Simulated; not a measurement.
Minus the highest occupied eigenvalue as an estimate of the ionisation energy, Am40+ to Am59+. The LB94 potential has the -1/r tail that LDA and GGA lack but no energy functional. Method: scalar-relativistic Kohn-Sham, LB94 model potential, spin-polarised, spherical densities, finite nucleus; open shells are filled with parallel spins first (spin-orbit coupling, left out, can overturn this in heavy ions); Fermi nuclear charge, rms radius 5.9048 fm; computed with a radial shooting solver on a logarithmic mesh with Libxc functionals.

[
 {"species": "Am40+", "configuration": "[Kr] 4d10 4f9", "HOMO": "4f down", "-e(HOMO) (eV)": "1857.1", "<r> (bohr)": "0.304", "IE, NIST (eV)": "1820", "kind": "theory"},
 {"species": "Am41+", "configuration": "[Kr] 4d10 4f8", "HOMO": "4f down", "-e(HOMO) (eV)": "1929.2", "<r> (bohr)": "0.301", "IE, NIST (eV)": "1900", "kind": "theory"},
 {"species": "Am42+", "configuration": "[Kr] 4d10 4f7", "HOMO": "4f up", "-e(HOMO) (eV)": "2015.5", "<r> (bohr)": "0.298", "IE, NIST (eV)": "1980", "kind": "theory"},
 {"species": "Am43+", "configuration": "[Kr] 4d10 4f6", "HOMO": "4f up", "-e(HOMO) (eV)": "2090.3", "<r> (bohr)": "0.295", "IE, NIST (eV)": "2070", "kind": "theory"},
 {"species": "Am44+", "configuration": "[Kr] 4d10 4f5", "HOMO": "4f up", "-e(HOMO) (eV)": "2166.1", "<r> (bohr)": "0.293", "IE, NIST (eV)": "2160", "kind": "theory"},
 {"species": "Am45+", "configuration": "[Kr] 4d10 4f4", "HOMO": "4f up", "-e(HOMO) (eV)": "2242.8", "<r> (bohr)": "0.290", "IE, NIST (eV)": "2240", "kind": "theory"},
 {"species": "Am46+", "configuration": "[Kr] 4d10 4f3", "HOMO": "4f up", "-e(HOMO) (eV)": "2320.5", "<r> (bohr)": "0.287", "IE, NIST (eV)": "2320", "kind": "theory"},
 {"species": "Am47+", "configuration": "[Kr] 4d10 4f2", "HOMO": "4f up", "-e(HOMO) (eV)": "2399.2", "<r> (bohr)": "0.285", "IE, NIST (eV)": "2410", "kind": "theory"},
 {"species": "Am48+", "configuration": "[Kr] 4d10 4f1", "HOMO": "4f up", "-e(HOMO) (eV)": "2478.7", "<r> (bohr)": "0.282", "IE, NIST (eV)": "2480", "kind": "theory"},
 {"species": "Am49+", "configuration": "[Kr] 4d10", "HOMO": "4d", "-e(HOMO) (eV)": "2899.9", "<r> (bohr)": "0.305", "IE, NIST (eV)": "2874", "kind": "theory"},
 {"species": "Am50+", "configuration": "[Kr] 4d9", "HOMO": "4d down", "-e(HOMO) (eV)": "2974.7", "<r> (bohr)": "0.303", "IE, NIST (eV)": "2946", "kind": "theory"},
 {"species": "Am51+", "configuration": "[Kr] 4d8", "HOMO": "4d down", "-e(HOMO) (eV)": "3050.1", "<r> (bohr)": "0.301", "IE, NIST (eV)": "3021", "kind": "theory"},
 {"species": "Am52+", "configuration": "[Kr] 4d7", "HOMO": "4d down", "-e(HOMO) (eV)": "3126.0", "<r> (bohr)": "0.299", "IE, NIST (eV)": "3101", "kind": "theory"},
 {"species": "Am53+", "configuration": "[Kr] 4d6", "HOMO": "4d down", "-e(HOMO) (eV)": "3202.6", "<r> (bohr)": "0.298", "IE, NIST (eV)": "3178", "kind": "theory"},
 {"species": "Am54+", "configuration": "[Kr] 4d5", "HOMO": "4d up", "-e(HOMO) (eV)": "3290.5", "<r> (bohr)": "0.296", "IE, NIST (eV)": "3251", "kind": "theory"},
 {"species": "Am55+", "configuration": "[Kr] 4d4", "HOMO": "4d up", "-e(HOMO) (eV)": "3368.5", "<r> (bohr)": "0.295", "IE, NIST (eV)": "3402", "kind": "theory"},
 {"species": "Am56+", "configuration": "[Kr] 4d3", "HOMO": "4d up", "-e(HOMO) (eV)": "3447.1", "<r> (bohr)": "0.293", "IE, NIST (eV)": "3479", "kind": "theory"},
 {"species": "Am57+", "configuration": "[Kr] 4d2", "HOMO": "4d up", "-e(HOMO) (eV)": "3526.2", "<r> (bohr)": "0.291", "IE, NIST (eV)": "3563", "kind": "theory"},
 {"species": "Am58+", "configuration": "[Kr] 4d1", "HOMO": "4d up", "-e(HOMO) (eV)": "3606.0", "<r> (bohr)": "0.290", "IE, NIST (eV)": "3641", "kind": "theory"},
 {"species": "Am59+", "configuration": "[Kr]", "HOMO": "4p", "-e(HOMO) (eV)": "4059.0", "<r> (bohr)": "0.291", "IE, NIST (eV)": "3956", "kind": "theory"}
]

Reference values: NIST Atomic Spectra Database (exp. = measured, semi-emp. = semi-empirical, theory = theoretical value adopted there). Open shells are spherical and high-spin; term and fine-structure splittings are not resolved. Spin-orbit splitting is averaged out at the scalar-relativistic level.

Run times: 20 timed runs behind this took 0.21 to 0.28 s of wall time each (median 0.25 s), on one thread (processor not recorded).
